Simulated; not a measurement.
Sr3+, configuration [Ar] 3d9 4s2 4p5 4d1 (not the ground configuration). Method: Dirac Kohn-Sham, PBE, spin-unpolarised, spherical densities, finite nucleus; open shells fill j = l - 1/2 first; Fermi nuclear charge, rms radius 4.224 fm; computed with a radial shooting solver on a logarithmic mesh with Libxc functionals.

Spin-orbit splittings of the eigenvalues, e(l+1/2) - e(l-1/2), with zeta = 2 splitting/(2l+1) and mean radii in bohr:

shell,occ.,splitting (eV),zeta (eV),<r> j=l-1/2,<r> j=l+1/2
2p,6,68.40,45.60,0.1475,0.1516
3p,6,10.76,7.172,0.4857,0.4957
3d,9,1.917,0.7668,0.4835,0.4868
4p,5,1.447,0.9643,1.410,1.436
4d,1,0.1494,0.05976,1.926,1.936

The calculation behind this took 0.14 s of wall time on one thread (processor not recorded).
